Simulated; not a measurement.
C₁₂H₆S₃⁺, that is benzotrithiophene with one electron fewer. The state is a doublet with charge 1. Geometry PBE-D4/def2-SVP, that of the neutral singlet; atoms count from 1.

```xyz
21

C    -1.752   -2.681    1.515
C    -2.219   -1.471    1.061
C    -1.179   -0.650    0.505
C     0.088   -1.287    0.558
S    -0.035   -2.870    1.286
C     1.272   -0.667    0.065
C     2.626   -1.147    0.032
C     3.495   -0.242   -0.531
S     2.704    1.224   -1.040
C     1.154    0.633   -0.493
C    -0.093    1.317   -0.570
C    -0.407    2.619   -1.092
C    -1.743    2.924   -0.984
S    -2.669    1.646   -0.246
C    -1.242    0.654   -0.065
H    -2.324   -3.492    1.980
H    -3.274   -1.170    1.119
H     2.939   -2.129    0.412
H     4.576   -0.350   -0.681
H     0.335    3.299   -1.531
H    -2.251    3.842   -1.300
```

Q: Estimate the Mulliken populations from the PBE0/def2-SVP orbitals of the program.

A: 
```csv
atom,charge (e),spin (α − β)
C1,-0.04,0.18
C2,0.02,0.04
C3,0.05,0.08
C4,-0.15,-0.01
S5,0.24,0.03
C6,0.06,0.16
C7,0.01,-0.10
C8,-0.04,0.21
S9,0.23,-0.02
C10,-0.10,0.27
C11,0.03,-0.08
C12,0.03,0.13
C13,-0.08,-0.08
S14,0.27,0.19
C15,-0.15,0.04
H16,0.13,-0.01
H17,0.08,0.00
H18,0.08,0.00
H19,0.13,-0.01
H20,0.08,-0.01
H21,0.12,0.00
```
Mulliken values depend strongly on the basis.

Q: Where does the spin sit?

A: Summed by element: C 0.82, S 0.20, H -0.02, of 1 unpaired in all. Largest on single atoms: C10 0.27, C8 0.21, S14 0.19.

Q: And the Mayer bond orders between heavy atoms (over 0.3)?

A: C1–C2 1.46 (1.37 Å); C1–S5 1.22 (1.74 Å); C2–C3 1.30 (1.44 Å); C3–C4 1.29 (1.42 Å); C3–C15 1.25 (1.42 Å); C4–S5 1.08 (1.75 Å); C4–C6 1.39 (1.42 Å); C6–C7 1.23 (1.44 Å); C6–C10 1.20 (1.42 Å); C7–C8 1.58 (1.37 Å); C8–S9 1.09 (1.74 Å); S9–C10 1.17 (1.75 Å); C10–C11 1.35 (1.42 Å); C11–C12 1.19 (1.44 Å); C11–C15 1.33 (1.42 Å); C12–C13 1.60 (1.37 Å); C13–S14 1.14 (1.74 Å); S14–C15 1.20 (1.75 Å).
